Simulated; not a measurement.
Task: Numerical settings for neutral livermorium, [Rn] 5f14 6d10 7s2 7p4. Calculated with a radial shooting solver on a logarithmic mesh with Libxc functionals: Dirac Kohn-Sham, PBE, spin-unpolarised, spherical densities, point nucleus; open shells fill j = l - 1/2 first. The defaults (mesh step 0.008 in ln r, mesh end at 40 bohr or more with all orbitals vanishing there, Anderson mixing 0.5 over 9 steps, residual threshold near 1e-9 with the energy settled to 1e-9 hartree or 1e-11 of itself, here a cap of 100 iterations) give E = -52515.602 hartree and 7p3/2 at -3.557 eV in 15 iterations. Run on one thread of a shared host, so times are rough (Arm Neoverse N1): 0.32 s of CPU time, 0.32 s wall, 15 iterations on 2728 mesh points. One setting is changed at a time: mesh step in ln r 0.003; mesh step in ln r 0.012; mesh step in ln r 0.02; mesh end (bohr) 2; mesh end (bohr) 5; residual threshold 1e-13; residual threshold 1e-16; mixing 1; linear mixing, mixing 0.05; linear mixing, mixing 0.5; mixing history 3; iteration cap 8. Which runs fail to converge, and which converge to a wrong energy?

Result: Not converged within the cap: residual threshold 1e-16; linear mixing, mixing 0.05; iteration cap 8. Settled on a wrong energy, with an occupied level pushed above zero by the early mesh end: mesh end (bohr) 2 (+29.5 hartree); mesh end (bohr) 5 (+0.191 hartree). Apart from these: no run marked as converged misses the energy by more than 1 mhartree.
